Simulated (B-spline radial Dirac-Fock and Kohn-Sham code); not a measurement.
**Photoelectron lines of Fm³⁺ at 71.5 eV**

System: the Fm³⁺ ion, configuration 1s2 2s2 2p6 3s2 3p6 3d10 4s2 4p6 4d10 4f14 5s2 5p6 5d10 5f10 6s2 6p6 7p1 (not the ground configuration).

These are calculated numbers from a radial finite-basis atomic code; the model is Dirac-Hartree-Slater photoionisation with all multipoles and Dirac-Fock thresholds. The asymmetry parameter β is from the dipole term alone. Kinetic energies are from the vacuum level. Open shells are spread statistically over j, without multiplet splitting.

```
  subshell  electrons  binding (eV)  kinetic (eV)  σ (kb)     β
O6 (5f5/2)       4.29         49.97         21.53    7930  0.50
O7 (5f7/2)       5.71         47.73         23.77   11500  0.42
P3 (6p3/2)          4         61.01         10.49     935  1.56
Q2 (7p1/2)       0.33         23.45         48.05    28.7  1.67
Q3 (7p3/2)       0.67         21.14         50.36    18.6  0.77
```

Branching ratios of the spin-orbit partners (statistical value in brackets): 5f 1.45 (1.33), 7p 0.65 (2.00).

At such low photon energies correlation between channels can change these cross sections by tens of per cent.
